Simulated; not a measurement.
Species: Fm5+. Configuration: [Rn] 5f(5/2: 6, 7/2: 2) 7s1 (not the ground configuration).

Method: Dirac Kohn-Sham, relativistic LDA (MacDonald-Vosko exchange, VWN5 correlation), spin-unpolarised, spherical densities, finite nucleus; Fermi nuclear charge, rms radius 5.89 fm (estimated from 0.836 A^(1/3) + 0.57 fm); computed with a radial shooting solver on a logarithmic mesh with Libxc functionals.

Energy parts (hartree):
total: -34765.1057
kinetic: 44501.2008
electron-nucleus: -91383.0864
Hartree: 12563.5646
exchange-correlation: -446.7847

Orbitals (lengths in bohr, moments of r in powers of bohr; r(90%) holds 90 % of the orbital's charge):
| orbital | occ. | eigenvalue (hartree) | r(90%) | <1/r> |
|---|---|---|---|---|
| 1s1/2 | 2 | -5182.921 | 0.0226 | 142.5 |
| 2s1/2 | 2 | -1003.123 | 0.0793 | 36.78 |
| 2p1/2 | 2 | -971.8258 | 0.0681 | 36.81 |
| 2p3/2 | 4 | -760.7140 | 0.0831 | 25.03 |
| 3s1/2 | 2 | -262.1158 | 0.193 | 13.25 |
| 3p1/2 | 2 | -247.4836 | 0.184 | 13.18 |
| 3p3/2 | 4 | -197.7120 | 0.212 | 10.04 |
| 3d3/2 | 4 | -174.6996 | 0.189 | 9.955 |
| 3d5/2 | 6 | -165.0648 | 0.196 | 9.379 |
| 4s1/2 | 2 | -71.95036 | 0.402 | 5.695 |
| 4p1/2 | 2 | -65.11290 | 0.402 | 5.592 |
| 4p3/2 | 4 | -51.57500 | 0.455 | 4.511 |
| 4d3/2 | 4 | -40.76046 | 0.457 | 4.345 |
| 4d5/2 | 6 | -38.34023 | 0.472 | 4.141 |
| 4f5/2 | 6 | -24.01686 | 0.464 | 3.908 |
| 4f7/2 | 8 | -23.34104 | 0.472 | 3.831 |
| 5s1/2 | 2 | -18.70705 | 0.800 | 2.597 |
| 5p1/2 | 2 | -15.86205 | 0.830 | 2.489 |
| 5p3/2 | 4 | -12.30760 | 0.942 | 2.076 |
| 5d3/2 | 4 | -8.11746 | 1.04 | 1.866 |
| 5d5/2 | 6 | -7.58016 | 1.08 | 1.785 |
| 5f5/2 | 6 | -2.88189 | 1.48 | 1.356 |
| 5f7/2 | 2 | -2.79257 | 1.51 | 1.326 |
| 6s1/2 | 2 | -4.69077 | 1.69 | 1.133 |
| 6p1/2 | 2 | -3.76716 | 1.85 | 1.033 |
| 6p3/2 | 4 | -3.07990 | 2.12 | 0.8695 |
| 7s1/2 | 1 | -1.73861 | 3.48 | 0.5200 |

The highest occupied level is 7s1/2 at -47.310 eV. The electron density at the nucleus is 1.194e+07 e/bohr^3. Summed over all electrons, <r^2> = 46.09 bohr^2, which gives a Langevin (diamagnetic) susceptibility term of -36.5 x 10^-6 cm^3/mol. The density falls to 0.001 e/bohr^3 at r = 3.62 bohr.

Time and hardware: the calculation behind this took 0.26 s (wall time) on one thread (processor not recorded).
